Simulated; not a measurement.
Isoelectronic series with 10 electrons, all held in the configuration [Ne], which need not be the ground one along the series. Method: Dirac Kohn-Sham, BLYP, spin-unpolarised, spherical densities, finite nucleus; Fermi nuclear charge, rms radius of each element as measured or else 0.836 A^(1/3) + 0.57 fm; computed with a radial shooting solver on a logarithmic mesh with Libxc functionals. Total energies (hartree) and mean radii <r> (bohr) (* marks an orbital that is empty in some or all of the ions):

ion    E (hartree)  3s1/2*    2p3/2    2p1/2    2s1/2    1s1/2
Am85+  -19601.9728  0.1303  0.05290  0.04266  0.05305  0.01300
Cm86+  -20097.1518  0.1283  0.05227  0.04189  0.05218  0.01280
Bk87+  -20601.3029  0.1263  0.05165  0.04113  0.05132  0.01259
Cf88+  -21114.9661  0.1244  0.05105  0.04038  0.05048  0.01239
Es89+  -21638.7423  0.1225  0.05046  0.03964  0.04965  0.01219
Fm90+  -22172.5023  0.1206  0.04988  0.03891  0.04883  0.01199
Md91+  -22717.0080  0.1188  0.04931  0.03819  0.04802  0.01180
No92+  -23272.3275  0.1170  0.04875  0.03748  0.04722  0.01161
Lr93+  -23838.2788  0.1152  0.04821  0.03678  0.04644  0.01142
Rf94+  -24416.1339  0.1135  0.04767  0.03609  0.04566  0.01123
Db95+  -25005.7910  0.1117  0.04715  0.03540  0.04490  0.01105
Sg96+  -25607.6193  0.1100  0.04663  0.03472  0.04414  0.01087

Cost: 12 timed runs behind this took 0.06 s of wall time each, on one thread (processor not recorded).
